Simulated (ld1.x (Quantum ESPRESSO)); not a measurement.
# californium (Cf): TM pseudisation with PW91, fully relativistic reference atom.

Input for ld1.x (Quantum ESPRESSO) 7.5:

```
&input
   title='Cf', zed=98., rel=2, dft='PW91', iswitch=3,
   config='[Rn] 5f10 6d0 7s1.5 7p0', rel_dist='average',
   nld=7, rlderiv=3.40, eminld=-6.0, emaxld=5.0, deld=0.02
 /
 &inputp
   pseudotype=2, tm=.true., lloc=0,
   nlcc=.true., rcore=1.10,
   file_pseudopw='Cf.UPF', file_wfcaegen='ae.wfc', file_wfcncgen='nc.wfc', file_beta='beta', file_chi='chi'
 /
4
6P  2  1   6.00   0.00  1.75  1.75  0.0
6D  3  2   0.00   0.00  3.15  3.15  0.0
5F  4  3  10.00   0.00  1.20  1.20  0.0
6S  1  0   2.00   0.00  1.40  1.40  0.0
 &test
   configts(1)='5f10 6s2 6p6 6d0 7s1.5 7p0'
 /
```

Command:

```bash
ld1.x < Cf.in > Cf.out
```

Output (shortened: banner, matrices, multipoles, cross overlaps and the repeated all-electron block are left out):

```
Program LD1 v.7.5
     --------------------------- All-electron run ----------------------------

     Cf
     dirac relativistic calculation

     atomic number is 98.00
     dft =PW91   lsd =0 sic =0 latt =0  beta=0.20 tr2=1.0E-14
     Exchange-correlation= PW91
                           (   1   4   2   2   0   0   0)
     mesh =1297 r(mesh) = 100.99111 a.u. xmin = -7.00 dx = 0.01250
     1 Ry =  13.60569312 eV, c = 137.03599908

     n l j   nl                  e(Ry)          e(Ha)          e(eV)
     Spin orbit split results
     1 0 0.5 1S 1( 2.00)     -9956.5676     -4978.2838   -135466.0028
     2 0 0.5 2S 1( 2.00)     -1905.5537      -952.7768    -25926.3787
     2 1 0.5 2P 1( 2.00)     -1840.1958      -920.0979    -25037.1388
     2 1 1.5 2P 1( 4.00)     -1452.5263      -726.2632    -19762.6274
     3 0 0.5 3S 1( 2.00)      -490.6201      -245.3101     -6675.2268
     3 1 0.5 3P 1( 2.00)      -461.0861      -230.5431     -6273.3962
     3 1 1.5 3P 1( 4.00)      -370.2676      -185.1338     -5037.7476
     4 0 0.5 4S 1( 2.00)      -129.6011       -64.8005     -1763.3127
     4 1 0.5 4P 1( 2.00)      -116.0843       -58.0421     -1579.4073
     4 1 1.5 4P 1( 4.00)       -91.6579       -45.8290     -1247.0694
     3 2 1.5 3D 1( 4.00)      -325.0534      -162.5267     -4422.5764
     3 2 2.5 3D 1( 6.00)      -307.3677      -153.6839     -4181.9510
     5 0 0.5 5S 1( 2.00)       -29.6662       -14.8331      -403.6294
     5 1 0.5 5P 1( 2.00)       -24.1830       -12.0915      -329.0262
     5 1 1.5 5P 1( 4.00)       -17.9737        -8.9869      -244.5450
     4 2 1.5 4D 1( 4.00)       -70.6385       -35.3192      -961.0856
     4 2 2.5 4D 1( 6.00)       -66.2629       -33.1314      -901.5521
     6 0 0.5 6S 1( 2.00)        -4.3528        -2.1764       -59.2225
     5 2 1.5 5D 1( 4.00)       -10.0343        -5.0171      -136.5231
     5 2 2.5 5D 1( 6.00)        -9.1134        -4.5567      -123.9935
     4 3 2.5 4F 1( 6.00)       -38.5698       -19.2849      -524.7685
     4 3 3.5 4F 1( 8.00)       -37.3707       -18.6853      -508.4537
     6 1 0.5 6P 1( 2.00)        -2.7483        -1.3741       -37.3922
     6 1 1.5 6P 1( 4.00)        -1.7982        -0.8991       -24.4662
     5 3 2.5 5F 1( 4.29)        -0.5922        -0.2961        -8.0574
     5 3 3.5 5F 1( 5.71)        -0.4734        -0.2367        -6.4415
     6 2 1.5 6D 1( 0.00)        -0.2830        -0.1415        -3.8500
     6 2 2.5 6D 1( 0.00)        -0.2457        -0.1228        -3.3427
     7 0 0.5 7S 1( 1.50)        -0.4873        -0.2437        -6.6302
     7 1 0.5 7P 1( 0.00)        -0.2608        -0.1304        -3.5479
     7 1 1.5 7P 1( 0.00)        -0.2024        -0.1012        -2.7533
     Averaged results
     1 0     1S 1( 2.00)     -9956.5676     -4978.2838   -135466.0028
     2 0     2S 1( 2.00)     -1905.5537      -952.7768    -25926.3787
     2 1     2P 1( 6.00)     -1581.7495      -790.8747    -21520.7979
     3 0     3S 1( 2.00)      -490.6201      -245.3101     -6675.2268
     3 1     3P 1( 6.00)      -400.5405      -200.2702     -5449.6305
     4 0     4S 1( 2.00)      -129.6011       -64.8005     -1763.3127
     4 1     4P 1( 6.00)       -99.8000       -49.9000     -1357.8487
     3 2     3D 1(10.00)      -314.4420      -157.2210     -4278.2012
     5 0     5S 1( 2.00)       -29.6662       -14.8331      -403.6294
     5 1     5P 1( 6.00)       -20.0435       -10.0217      -272.7054
     4 2     4D 1(10.00)       -68.0131       -34.0066      -925.3655
     6 0     6S 1( 2.00)        -4.3528        -2.1764       -59.2225
     5 2     5D 1(10.00)        -9.4817        -4.7409      -129.0053
     4 3     4F 1(14.00)       -37.8846       -18.9423      -515.4457
     6 1     6P 1( 6.00)        -2.1149        -1.0575       -28.7748
     5 3     5F 1(10.00)        -0.5243        -0.2622        -7.1340
     6 2     6D 1( 0.00)        -0.2606        -0.1303        -3.5456
     7 0     7S 1( 1.50)        -0.4873        -0.2437        -6.6302
     7 1     7P 1( 0.00)        -0.2218        -0.1109        -3.0182

     final scf error:  7.4E-15 reached in  36 iterations

     Etot =  -66223.235421 Ry,  -33111.617710 Ha, -901013.018748 eV

     Ekin =   84598.910155 Ry,   42299.455078 Ha, 1151026.810112 eV
     Encl = -174180.686657 Ry,  -87090.343329 Ha,-2369848.970614 eV
     Eh   =   24443.206152 Ry,   12221.603076 Ha,  332566.761848 eV
     Exc  =   -1084.665071 Ry,    -542.332535 Ha,  -14757.620093 eV

     normalization and overlap integrals

     s(1S/1S) =  1.000000  <r> =   0.0124  <r2> =    0.0002  r(max) =   0.0072
     s(2S/2S) =  1.000000  <r> =   0.0511  <r2> =    0.0032  r(max) =   0.0435
     s(2P/2P) =  1.000000  <r> =   0.0410  <r2> =    0.0022  r(max) =   0.0314
     s(2P/2P) =  1.000000  <r> =   0.0521  <r2> =    0.0033  r(max) =   0.0404
     s(3S/3S) =  1.000000  <r> =   0.1334  <r2> =    0.0205  r(max) =   0.1243
     s(3P/3P) =  1.000000  <r> =   0.1249  <r2> =    0.0183  r(max) =   0.1153
     s(3P/3P) =  1.000000  <r> =   0.1448  <r2> =    0.0244  r(max) =   0.1340
     s(4S/4S) =  1.000000  <r> =   0.2884  <r2> =    0.0940  r(max) =   0.2767
     s(4P/4P) =  1.000000  <r> =   0.2858  <r2> =    0.0931  r(max) =   0.2732
     s(4P/4P) =  1.000000  <r> =   0.3240  <r2> =    0.1192  r(max) =   0.3096
     s(3D/3D) =  1.000000  <r> =   0.1244  <r2> =    0.0182  r(max) =   0.1031
     s(3D/3D) =  1.000000  <r> =   0.1301  <r2> =    0.0197  r(max) =   0.1070
     s(5S/5S) =  1.000000  <r> =   0.5894  <r2> =    0.3886  r(max) =   0.5641
     s(5P/5P) =  1.000000  <r> =   0.6088  <r2> =    0.4164  r(max) =   0.5784
     s(5P/5P) =  1.000000  <r> =   0.6896  <r2> =    0.5339  r(max) =   0.6473
     s(4D/4D) =  1.000000  <r> =   0.3183  <r2> =    0.1167  r(max) =   0.2945
     s(4D/4D) =  1.000000  <r> =   0.3293  <r2> =    0.1247  r(max) =   0.3058
     s(6S/6S) =  1.000000  <r> =   1.3044  <r2> =    1.9038  r(max) =   1.1943
     s(5D/5D) =  1.000000  <r> =   0.7580  <r2> =    0.6528  r(max) =   0.6890
     s(5D/5D) =  1.000000  <r> =   0.7859  <r2> =    0.7019  r(max) =   0.7154
     s(4F/4F) =  1.000000  <r> =   0.3132  <r2> =    0.1142  r(max) =   0.2567
     s(4F/4F) =  1.000000  <r> =   0.3185  <r2> =    0.1179  r(max) =   0.2599
     s(6P/6P) =  1.000000  <r> =   1.4602  <r2> =    2.4049  r(max) =   1.2873
     s(6P/6P) =  1.000000  <r> =   1.7407  <r2> =    3.4307  r(max) =   1.5144
     s(5F/5F) =  1.000000  <r> =   1.1774  <r2> =    1.7399  r(max) =   0.8629
     s(5F/5F) =  1.000000  <r> =   1.2289  <r2> =    1.9224  r(max) =   0.8847
     s(6D/6D) =  1.000000  <r> =   3.1658  <r2> =   12.2293  r(max) =   2.2312
     s(6D/6D) =  1.000000  <r> =   3.4560  <r2> =   14.6021  r(max) =   2.4050
     s(7S/7S) =  1.000000  <r> =   3.7335  <r2> =   15.7726  r(max) =   3.2060
     s(7P/7P) =  1.000000  <r> =   4.8916  <r2> =   27.2510  r(max) =   4.0655
     s(7P/7P) =  1.000000  <r> =   5.7606  <r2> =   37.4751  r(max) =   4.8430

     ------------------------ End of All-electron run ------------------------

     --------------------- Generating NC pseudopotential ---------------------

      Generating local pot.: lloc=0, matching radius rcloc =   1.4000

      Computing core charge for nlcc:

       r > 1.11 : true rho core
       r < 1.11 : rho core = a sin(br)/r    a=  16.32  b=   2.47

      Integrated core pseudo-charge :  10.57

     Fully relativistic calculation: |psi|^2

     Wfc 6P LC norm =  0.99970435 SC norm =  0.00029564 missing  0.00000001

     Wfc 6P LC norm =  0.99979445 SC norm =  0.00020538 missing  0.00000016

     Wfc 6D LC norm =  0.99993970 SC norm =  0.00006025 missing  0.00000005

     Wfc 6D LC norm =  0.99995035 SC norm =  0.00004624 missing  0.00000340

     Wfc 5F LC norm =  0.99954101 SC norm =  0.00045899 missing  0.00000000

     Wfc 5F LC norm =  0.99956836 SC norm =  0.00043146 missing  0.00000018

      Wfc   6P  rcut= 1.760  Using Troullier-Martins method

      Wfc   6P  rcut= 1.760  Using Troullier-Martins method

      Wfc   6D  rcut= 3.127  Using Troullier-Martins method

      Wfc   6D  rcut= 3.127  Using Troullier-Martins method

      Wfc   5F  rcut= 1.209  Using Troullier-Martins method

      Wfc   5F  rcut= 1.209  Using Troullier-Martins method

     ------------------- End of pseudopotential generation -------------------

     Computing logarithmic derivative in   3.39160

       Warning: n=3, l=1 expected 1 nodes, found 0
       Setting wfc to zero for this iteration
       (This warning will only be printed once per wavefunction)

     Computing logarithmic derivative in   3.39160
     Computing the partial wave expansion
       no projector for channel:   0
     R is outside the sphere for l=    1 j= 0.50
     R is outside the sphere for l=    1 j= 1.50
     R is outside the sphere for l=    2 j= 1.50
     R is outside the sphere for l=    2 j= 2.50
     R is outside the sphere for l=    3 j= 2.50
     R is outside the sphere for l=    3 j= 3.50

     ---------------------- Testing the pseudopotential ----------------------

     Cf
     dirac relativistic calculation

     atomic number is 98.00   valence charge is 20.00
     dft =PW91   lsd =0 sic =0 latt =0  beta=0.20 tr2=1.0E-14
     mesh =1297 r(mesh) = 100.99111 xmin = -7.00 dx = 0.01250

     n l  j  nl             e AE (Ry)       e PS (Ry)    De AE-PS (Ry)
     4 3 2.5 5F   1( 4.29)       -0.59220       -0.59204       -0.00017
     4 3 3.5 5F   1( 5.71)       -0.47344       -0.47348        0.00003
     1 0 0.5 6S   1( 2.00)       -4.35277       -4.35282        0.00004
     2 1 0.5 6P   1( 2.00)       -2.74827       -2.74828        0.00000
     2 1 1.5 6P   1( 4.00)       -1.79823       -1.79825        0.00002
     3 2 1.5 6D   1( 0.00)       -0.28297       -0.28297       -0.00000
     3 2 2.5 6D   1( 0.00)       -0.24568       -0.24568        0.00000
     2 0 0.5 7S   1( 1.50)       -0.48731       -0.49240        0.00508  !
     3 1 0.5 7P   1( 0.00)       -0.26077       -0.26197        0.00120
     3 1 1.5 7P   1( 0.00)       -0.20236       -0.20236        0.00000

     eps = 7.4E-15  iter = 11

     Etot =  -66223.235421 Ry,  -33111.617710 Ha, -901013.018748 eV
     Etotps =  -270.216985 Ry,    -135.108492 Ha,   -3676.489373 eV

     Ekin =     180.926499 Ry,      90.463249 Ha,    2461.630417 eV
     Encl =    -513.441441 Ry,    -256.720720 Ha,   -6985.726678 eV
     Ehrt =     231.082347 Ry,     115.541173 Ha,    3144.035493 eV
     Ecxc =     -48.881942 Ry,     -24.440971 Ha,    -665.072704 eV
     (Ecc =     -16.771711 Ry,      -8.385856 Ha,    -228.190754 eV)
     Epseu=    -119.902447 Ry,     -59.951224 Ha,   -1631.355902 eV

     ---------------------- End of pseudopotential test ----------------------
```

A Bessel basis up to 400 Ry misses an occupied level by 0.87 Ry, so cutoffs and ghosts were not judged. ld1.x takes every shell without a wave as core, so the model core holds the 7s electrons as well and exchange and correlation see them twice. This cancels in the reference configuration, but the file is broken for other ones, and its errors say nothing about a proper core correction.

Generation and configuration tests took about 3.6 s on one core of a shared server CPU.
